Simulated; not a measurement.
Results of a calculation; reference values are marked as such.
Effect of the nuclear size on neutral thorium, [Rn] 6d2 7s2. Code: a radial shooting solver on a logarithmic mesh with Libxc functionals. Model: Dirac Kohn-Sham, PBE, spin-unpolarised, spherical densities, finite nucleus; open shells are shared between the two j in proportion to 2j + 1; Fermi nuclear charge, rms radius 5.7848 fm. The rms radius is varied about that value; shifts are against it.

| rms radius (fm) | total energy shift (eV) | density at nucleus (e/bohr^3) | 1s1/2 shift (meV) | 2s1/2 shift (meV) | 6s1/2 shift (meV) | 6p1/2 shift (meV) | 7s1/2 shift (meV) | 6d5/2 shift (meV) | 7p1/2 (empty) shift (meV) |
|---|---|---|---|---|---|---|---|---|---|
| 5.1774 | -59.7 | 5.537e+06 | -23300 | -3840 | -10.5 | 0.931 | -0.932 | 0.868 | 0.358 |
| 5.5187 | -26.6 | 5.351e+06 | -10300 | -1710 | -4.66 | 0.413 | -0.414 | 0.386 | 0.159 |
| 5.7848 | 0 | 5.217e+06 | 0.000 | 0.000 | 0.000 | 0.000 | 0.000 | 0.000 | 0.000 |
| 6.0856 | 30.7 | 5.076e+06 | 12000 | 1970 | 5.39 | -0.477 | 0.479 | -0.446 | -0.184 |
| 6.8087 | 107 | 4.778e+06 | 41800 | 6890 | 18.8 | -1.67 | 1.67 | -1.56 | -0.643 |

Slopes of the eigenvalues against <r^2> in GHz/fm^2, as finite differences over the two radii next to the reference (eigenvalue slopes, not the field-shift constants of lines): 1s1/2 820000, 2s1/2 135000, 6s1/2 369, 6p1/2 -32.7, 7s1/2 32.8, 6d5/2 -30.6, 7p1/2 (empty) -12.6.

Timing: 5 timed runs behind this needed 0.33 to 0.43 s of wall time each (median 0.34 s), on one thread (processor not recorded).
